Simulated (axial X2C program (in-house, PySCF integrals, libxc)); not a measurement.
# EsNC⁺: a free-ion multiplet in an axial field

Calculated with an in-house all-electron X2C program for linear molecules (integrals from PySCF): two-component X2C with atomic mean-field Coulomb and Gaunt terms, basis Es dyall-v3z, N dyall-v3z, C dyall-v3z (cores contracted in-house). Orbitals come from Hartree–Fock averaged over the configuration Es f11 s0; CI then distributes these electrons over the f, s shells of Es. The speed of light was multiplied by 2, so these are model numbers.

Es–N–C held linear, bonds 2.296 and 1.170 Å (the second held).

Which level do Hund's rules give for f11, how many Ω levels does it split into, and what is its Landé factor?

S = 3/2, L = 6, J = 15/2 (4I15/2). It gives Ω = 1/2 to 15/2, 8 levels. gJ = 3/2 + [S(S+1) − L(L+1)]/[2J(J+1)] = 1.200, so g∥ = 2gJΩ.

The computed levels compare thus:

```json
{"Ω": "1/2", "energy (cm⁻¹)": "0", "g∥ computed": "1.24", "2gJΩ": "1.20"}
{"Ω": "3/2", "energy (cm⁻¹)": "59", "g∥ computed": "3.69", "2gJΩ": "3.60"}
{"Ω": "5/2", "energy (cm⁻¹)": "146", "g∥ computed": "6.08", "2gJΩ": "6.00"}
{"Ω": "11/2", "energy (cm⁻¹)": "155", "g∥ computed": "13.20", "2gJΩ": "13.20"}
{"Ω": "9/2", "energy (cm⁻¹)": "201", "g∥ computed": "10.74", "2gJΩ": "10.80"}
{"Ω": "7/2", "energy (cm⁻¹)": "208", "g∥ computed": "8.40", "2gJΩ": "8.40"}
{"Ω": "13/2", "energy (cm⁻¹)": "214", "g∥ computed": "15.72", "2gJΩ": "15.60"}
{"Ω": "15/2", "energy (cm⁻¹)": "798", "g∥ computed": "17.99", "2gJΩ": "18.00"}
```

The 8 lowest levels are just these Ω; they span 798 cm⁻¹, the lowest has Ω = 1/2, and the next level lies at 2857 cm⁻¹. Departures of g∥ from 2gJΩ come from intermediate coupling and from mixing with the higher-lying level J − 1 of the term. The computed g∥ is the magnitude of 2⟨Lz + ge Sz⟩.

There is no dynamic correlation: spin–orbit spacings and, for f shells, spacings inside one term are the most reliable numbers, splittings between terms come out too wide, and energies between configurations are not reliable, so the lowest level need not be the ground state of the molecule. At most 4 roots were kept for each Ω > 0 (twice that for Ω = 0) within 2.2 eV of the lowest, so higher up levels can be missing between those listed; levels with Ω > 0 are doubly degenerate and listed once, Ω = 0 levels singly. States that fill the shells left empty in the average are placed too high. The molecule was held linear; bending was not examined.

Run time: the calculation behind this (3 atoms in its input) took 7.9 s on one thread of Intel Xeon Platinum 8259CL (Skylake/Cascade Lake). The host was shared with other jobs, which can slow a run.
